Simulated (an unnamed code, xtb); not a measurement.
Stretching the Mg1–H2 bond in HIMg (SMILES [MgH][I]) (multiplicity 1 held, fragments rigid). Energies count from the point at 1.682 Å.
Geometry at that point (charge 0, multiplicity 1):
```
atom   x (Å)   y (Å)    z (Å)
----  ------  ------  -------
Mg    0.0000  0.0000  -2.0283
H     0.0000  0.0000  -3.7107
I     0.0000  0.0000   0.5292
```

| level | energy at R = 5.384 Å (eV) | cost |
|---|---|---|
| GFN2-xTB | 3.690 | - |
| R-HF/def2-SVPD | 5.841 | - |
| U-HF/def2-SVPD | 2.176 | - |
| R-MP2/def2-SVPD | 4.233 | - |
| U-MP2/def2-SVPD | 2.783 | - |
| R-SCS-MP2/def2-SVPD | 3.942 | - |
| U-SCS-MP2/def2-SVPD | 2.915 | - |
| R-CCSD/def2-SVPD | 3.129 | - |
| U-CCSD/def2-SVPD | 2.979 | - |
| R-CCSD(T)/def2-SVPD | 2.768 | - |
| U-CCSD(T)/def2-SVPD | 2.979 | - |
| R-CCSDT/def2-SVPD | 2.989 | - |
| R-CCSDT(Q)/def2-SVPD | 2.964 | - |
| CASSCF(2,2)/def2-SVPD | 2.620 | - |
| SC-NEVPT2 on CASSCF(2,2)/def2-SVPD | 2.817 | ×1 |
| FIC-NEVPT4(SD) on CASSCF(2,2)/def2-SVPD | 2.954 | ×1 |
| FIC-MRCISD on CASSCF(2,2)/def2-SVPD | 2.943 | - |
| FIC-MRCISD+Q on CASSCF(2,2)/def2-SVPD | 2.980 | ×1 |

The rows run from 2.176 (U-HF/def2-SVPD) to 5.841 eV (R-HF/def2-SVPD). In def2-SVPD the value moves R-HF 5.841, R-MP2 4.233, R-CCSD 3.129, R-CCSD(T) 2.768, a shift of -3.073 from R-HF to R-CCSD(T). With the bond this far stretched, R-CCSD (3.129 eV) ends too high and R-CCSD(T) (2.768 eV) too low beside FIC-MRCISD+Q (2.980 eV) and U-CCSD(T) (2.979 eV), which is a failure of these methods on a closed-shell reference and not the bond's true energy.

R- and RO- levels are restricted; in cc, def2 and unpolarised 6-31G sets they are followed outwards from rest. Unrestricted levels (U-) break spin symmetry where that is lower. Active spaces are followed from a long bond inwards. Levels need not reach the same state.

Correlated levels freeze the cores. Filled d and f shells under p-block atoms count as core.

Doubts at one or more of the structures used: a restricted determinant that unrestricted orbitals would lower (R-HF/def2-SVPD, R-MP2/def2-SVPD, R-SCS-MP2/def2-SVPD, R-CCSD/def2-SVPD, R-CCSD(T)/def2-SVPD, R-CCSDT/def2-SVPD, R-CCSDT(Q)/def2-SVPD); a spin-contaminated determinant (U-HF/def2-SVPD, U-MP2/def2-SVPD, U-SCS-MP2/def2-SVPD, U-CCSD/def2-SVPD, U-CCSD(T)/def2-SVPD); other coupled-cluster roots lie near (R-CCSD/def2-SVPD, R-CCSD(T)/def2-SVPD, R-CCSDT/def2-SVPD, R-CCSDT(Q)/def2-SVPD); T1 above 0.05 (R-CCSD/def2-SVPD, R-CCSD(T)/def2-SVPD, R-CCSDT/def2-SVPD, R-CCSDT(Q)/def2-SVPD).

Codes used: unnamed code; xtb for the GFN methods.  In def2 rows elements past Kr take small-core potentials, without spin–orbit coupling. The GFN methods have no spin term and hold the electronic entropy of 300 K.

Costs are rough ratios of core time to FIC-NEVPT4(SD) on CASSCF(2,2)/def2-SVPD (about 5 s over the structures, on one shared machine); a dash marks a level with no comparable run of its own.
